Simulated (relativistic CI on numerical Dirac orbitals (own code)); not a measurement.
Radial Dirac CI calculation of Ge+.

Command:

```sh
python run_levels.py task.json out
```

Input:

```
atom Ge  Z=32  charge=1  electrons=31
nucleus A=74  rms_radius_fm=4.0742
hamiltonian dirac-coulomb  breit=on  qed=on  c_scale=1
orbitals kli  potential=per-configuration
slater_scale 1
correlation none
mixing on
grid step=0.0125 r_max=100.6
scf mixing=1.8 start=green max_iterations=88 tolerance=2e-08 node_fill=0.05
configurations
  [Ar] 3d10 4s2 4p
  [Ar] 3d10 4s 4p2
  [Ar] 3d10 4s2 4d
  [Ar] 3d10 4s2 4f
  [Ar] 3d10 4s2 5s
end
```

Output:

```
SCF 1: [Ar] 3d10 4s2 4p
 iter      energy (Ha)   residual   last orbital (Ha)
    1     -2088.677762   1.85e+00     -0.96656
    2     -1923.230354   7.37e+00     -0.21723
    3     -2092.822359   9.42e-01     -1.35965
    4     -2096.668103   6.55e-01     -0.90867
    5     -2097.051666   4.05e-01     -0.84588
    6     -2097.123303   2.99e-01     -0.77244
    7     -2097.175265   1.78e-01     -0.68333
    8     -2097.199437   4.22e-02     -0.52525
    9     -2097.200526   3.02e-02     -0.53327
   10     -2097.201852   5.68e-04     -0.55580
   11     -2097.201857   1.84e-04     -0.55530
   12     -2097.201855   6.62e-06     -0.55521
   13     -2097.201855   3.92e-06     -0.55521
   14     -2097.201855   9.09e-08     -0.55521
   15     -2097.201855   3.39e-08     -0.55521
   16     -2097.201855   1.58e-08     -0.55521
SCF 2: [Ar] 3d10 4s 4p2
 iter      energy (Ha)   residual   last orbital (Ha)
    1     -2088.479542   1.84e+00     -0.96656
    2     -1922.952834   7.57e+00     -0.20934
    3     -2091.972292   1.00e+00     -1.36692
    4     -2096.386993   6.48e-01     -0.90865
    5     -2096.757898   4.07e-01     -0.85076
    6     -2096.841505   2.85e-01     -0.76892
    7     -2096.889681   1.70e-01     -0.68357
    8     -2096.912902   4.09e-02     -0.52773
    9     -2096.913673   3.27e-02     -0.53379
   10     -2096.915164   4.61e-05     -0.55889
   11     -2096.915164   1.30e-04     -0.55879
   12     -2096.915168   1.04e-05     -0.55885
   13     -2096.915168   6.26e-06     -0.55885
   14     -2096.915168   2.00e-07     -0.55884
   15     -2096.915168   5.43e-08     -0.55884
   16     -2096.915168   8.13e-09     -0.55884
SCF 3: [Ar] 3d10 4s2 4d
 iter      energy (Ha)   residual   last orbital (Ha)
    1     -2088.686028   1.83e+00     -0.34071
    2     -1920.169865   7.88e+00     -0.11703
    3     -2091.801484   1.01e+00     -0.70687
    4     -2096.337813   6.57e-01     -0.40368
    5     -2096.700729   4.25e-01     -0.36822
    6     -2096.785766   3.14e-01     -0.32841
    7     -2096.824628   2.41e-01     -0.30073
    8     -2096.874271   3.45e-02     -0.22064
    9     -2096.874603   3.17e-02     -0.21970
   10     -2096.875475   1.17e-02     -0.22614
   11     -2096.875835   1.76e-03     -0.22958
   12     -2096.875834   1.65e-03     -0.22957
   13     -2096.875787   5.99e-04     -0.22908
   14     -2096.875802   1.88e-05     -0.22919
   15     -2096.875803   1.91e-06     -0.22919
   16     -2096.875803   4.89e-07     -0.22919
   17     -2096.875803   1.54e-07     -0.22919
   18     -2096.875803   1.33e-07     -0.22919
   19     -2096.875803   2.37e-09     -0.22919
SCF 4: [Ar] 3d10 4s2 4f
 iter      energy (Ha)   residual   last orbital (Ha)
    1     -2088.873365   1.76e+00     -0.12754
    2     -1945.408504   6.92e+00     -0.12358
    3     -2092.156859   9.27e-01     -0.33221
    4     -2096.326217   6.20e-01     -0.15412
    5     -2096.652953   3.94e-01     -0.14535
    6     -2096.712107   2.93e-01     -0.13859
    7     -2096.745098   2.05e-01     -0.13389
      ... 11 steps not shown
SCF 5: [Ar] 3d10 4s2 5s
 iter      energy (Ha)   residual   last orbital (Ha)
    1     -2088.959605   1.79e+00     -0.36565
    2     -1934.584794   7.40e+00     -0.18542
    3     -2092.142506   9.83e-01     -0.59224
    4     -2096.456966   6.41e-01     -0.40519
    5     -2096.789549   4.21e-01     -0.38111
    6     -2096.871088   2.94e-01     -0.35270
    7     -2096.928437   8.86e-02     -0.30830
    8     -2096.930705   7.63e-02     -0.30062
    9     -2096.932317   1.98e-02     -0.28428
   10     -2096.933513   1.06e-02     -0.28867
   11     -2096.933380   1.25e-03     -0.28627
   12     -2096.933402   6.57e-04     -0.28632
   13     -2096.933418   1.86e-04     -0.28636
   14     -2096.933424   1.96e-05     -0.28637
   15     -2096.933425   2.63e-06     -0.28637
   16     -2096.933425   2.06e-07     -0.28637
   17     -2096.933425   1.97e-08     -0.28637
orbital energies (Ha): 3s -6.7490  3p1/2 -4.9034  3p3/2 -4.7479  3d3/2 -1.6187  3d5/2 -1.5973  4s -0.8660  4p1/2 -0.5634  4p3/2 -0.5552
configuration averages (Ha): Dirac-Coulomb, Breit, QED
  4s2 4p                       -2097.201855    0.949270    0.638445
  4s 4p2                       -2096.915168    0.949196    0.638067
  4s2 4d                       -2096.875803    0.949033    0.638502
  4s2 4f                       -2096.771549    0.949053    0.638526
  4s2 5s                       -2096.933425    0.949115    0.638580
levels: no., configuration, term, J, E (cm-1), weight
   1 4s2 4p                 2P*  1/2              0.0  1.00
   2 4s2 4p                 2P*  3/2           1733.8  1.00
   3 4s 4p2                 4P   1/2          39584.4  1.00
   4 4s 4p2                 4P   3/2          40269.6  1.00
   5 4s 4p2                 4P   5/2          41344.9  1.00
   6 4s 4p2                 2D   3/2          59840.7  0.59
   7 4s 4p2                 2D   5/2          60010.7  0.59
   8 4s2 5s                 2S   1/2          60032.7  1.00
   9 4s2 4d                 2D   3/2          81422.7  0.59
  10 4s2 4d                 2D   5/2          81657.8  0.59
  11 4s 4p2                 2S   1/2          83366.7  0.99
  12 4s 4p2                 2P   1/2          95275.4  0.99
  13 4s2 4f                 2F*  7/2          95566.5  1.00
  14 4s2 4f                 2F*  5/2          95566.6  1.00
lowest total energy -2095.619406 Ha
end: converged
```

Against the reference input this run has: SCF mixing 1.8. The reference run ends at -2095.619406 Ha with Breit and QED terms. The iteration limit was 88 against 150. The change (SCF mixing 1.8) leaves the energy and the levels as they were.

With so few configurations and no correlation, terms lie too far apart (by 10 to 50 % or more near neutrality), their order can be wrong, and levels of other configurations are missing.
